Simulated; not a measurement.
Minus the highest occupied eigenvalue as an estimate of the ionisation energy, Pb60+ to Pb79+. The LB94 potential has the -1/r tail that LDA and GGA lack but no energy functional. All-electron calculation, non-relativistic Kohn-Sham, LB94 model potential, spin-polarised, spherical densities, point nucleus; open shells are filled with parallel spins first (spin-orbit coupling, left out, can overturn this in heavy ions); relativity is left out, which matters for an element this heavy. Program: a radial shooting solver on a logarithmic mesh with Libxc functionals.

| species | configuration | HOMO | -e(HOMO) (eV) | <r> (bohr) | IE, NIST (eV) | kind |
|---|---|---|---|---|---|---|
| Pb60+ | [Ar] 3d4 | 3d up | 6326.2 | 0.151 | 6442 | theory |
| Pb61+ | [Ar] 3d3 | 3d up | 6478.8 | 0.150 | 6597 | theory |
| Pb62+ | [Ar] 3d2 | 3d up | 6632.4 | 0.149 | 6767 | theory |
| Pb63+ | [Ar] 3d1 | 3d up | 6786.8 | 0.148 | 6924 | theory |
| Pb64+ | [Ar] | 3p | 7210.0 | 0.172 | 7362 | theory |
| Pb65+ | [Ne] 3s2 3p5 | 3p down | 7343.8 | 0.171 | 7500 | theory |
| Pb66+ | [Ne] 3s2 3p4 | 3p down | 7477.7 | 0.170 | 7650 | theory |
| Pb67+ | [Ne] 3s2 3p3 | 3p up | 7634.1 | 0.169 | 7790 | theory |
| Pb68+ | [Ne] 3s2 3p2 | 3p up | 7770.5 | 0.169 | 8520 | theory |
| Pb69+ | [Ne] 3s2 3p1 | 3p up | 7906.9 | 0.168 | 8680 | theory |
| Pb70+ | [Ne] 3s2 | 3s | 8185.8 | 0.178 | 9000 | theory |
| Pb71+ | [Ne] 3s1 | 3s up | 8322.1 | 0.177 | 9150 | theory |
| Pb72+ | [Ne] | 2p | 19270.1 | 0.0644 | 19590 | theory |
| Pb73+ | [He] 2s2 2p5 | 2p down | 19623.6 | 0.0641 | 19970 | theory |
| Pb74+ | [He] 2s2 2p4 | 2p down | 19973.6 | 0.0637 | 20380 | theory |
| Pb75+ | [He] 2s2 2p3 | 2p up | 20415 | 0.0634 | 20750 | theory |
| Pb76+ | [He] 2s2 2p2 | 2p up | 20777 | 0.0630 | 23460 | theory |
| Pb77+ | [He] 2s2 2p1 | 2p up | 21135 | 0.0627 | 23940 | theory |
| Pb78+ | [He] 2s2 | 2s | 21644 | 0.0746 | 24550 | theory |
| Pb79+ | [He] 2s1 | 2s up | 21972 | 0.0743 | 24938.2 | theory |

Reference values: NIST Atomic Spectra Database (exp. = measured, semi-emp. = semi-empirical, theory = theoretical value adopted there). Relativity is left out here, which matters for elements this heavy. Open shells are spherical and high-spin; term and fine-structure splittings are not resolved. For the highly charged ions the gap to NIST does not measure LB94 alone. Relativity, which these runs lack, binds the s electron of Pb79+ more strongly by about 2900 eV (Dirac minus Schroedinger energy of a one-electron ion with the same level; inner penetration adds to it), while NIST minus -e(HOMO) is 2966.2 eV. Steps in the NIST column where removal passes from j = l + 1/2 to j = l - 1/2 have no counterpart in these runs.

Run times: 20 timed runs behind this took 0.03 to 0.08 s of wall time each (median 0.06 s), on one thread (processor not recorded).
